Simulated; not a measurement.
C₄H₁₀O, singlet, geometry from GFN2-xTB. Base run: CCSD/pcseg-1 run with an electronic-structure code.

The input:
Input:
```yaml
crystal:
  periodic: [false, false, false]
  atoms:
    - {symbol: C, position_ang: [-2.50952667, -0.11271046, 0.13381353]}
    - {symbol: C, position_ang: [-1.18241311, -0.05565564, -0.61255972]}
    - {symbol: C, position_ang: [0.00006199, 0.00132060, 0.34916149]}
    - {symbol: C, position_ang: [1.33492427, 0.05877013, -0.38525329]}
    - {symbol: O, position_ang: [2.37065623, 0.10911372, 0.57317068]}
    - {symbol: H, position_ang: [-2.55146089, -0.99462734, 0.76884867]}
    - {symbol: H, position_ang: [-3.34093224, -0.15286017, -0.56605456]}
    - {symbol: H, position_ang: [-2.63091770, 0.76660652, 0.76220143]}
    - {symbol: H, position_ang: [-1.16625082, 0.82520369, -1.25876653]}
    - {symbol: H, position_ang: [-1.08678075, -0.93632417, -1.25211817]}
    - {symbol: H, position_ang: [-0.07888728, 0.88179725, 0.98877387]}
    - {symbol: H, position_ang: [0.00049772, -0.87784502, 0.99541510]}
    - {symbol: H, position_ang: [1.36587285, 0.94922887, -1.03103334]}
    - {symbol: H, position_ang: [1.44614708, -0.83012390, -1.02431772]}
    - {symbol: H, position_ang: [3.21918334, 0.14568675, 0.12071370]}
basis:
  gaussian:
    orbitals: pcseg-1.json
magnetization: {spin_polarized: false}
correlation: {method: ccsd}
```
The basis file holds pcseg-1 in the JSON format of the Basis Set Exchange.

Each row names what was changed in the base input (with any setting that the change needs).

```
change                                                             ΔE vs base (mEh)  MP2 correlation (Eh)  CC correlation without the perturbative part (Eh)  basis functions  core-seconds (rough)
-----------------------------------------------------------------  ----------------  --------------------  -------------------------------------------------  ---------------  --------------------
base                                                                          0.000              -0.76787                                           -0.82603              120                     8
accuracy = high                                                              -0.004              -0.76788                                           -0.82603              120                    30
method = mp2                                                                 58.161              -0.76787                                                  -              120                     2
diis_vectors = 2                                                              0.000              -0.76787                                           -0.82603              120                    10
electrons = outside_noble_gas                                                 0.000              -0.76787                                           -0.82603              120                     7
electrons = all                                                             -12.850              -0.78166                                           -0.83888              120                    10
method = bccd_t                                                             -21.737              -0.76787                                           -0.82523              120                    10
reference functional = pbe0                                                   3.358                     -                                           -0.84074              120                    10
fitting = cc-pVTZ-JKFIT (mean field), cc-pVTZ-RIFIT (correlation)             0.059              -0.76780                                           -0.82600              120                     6
method = ccsd_t                                                             -21.663              -0.76787                                           -0.82603              120                    10
```
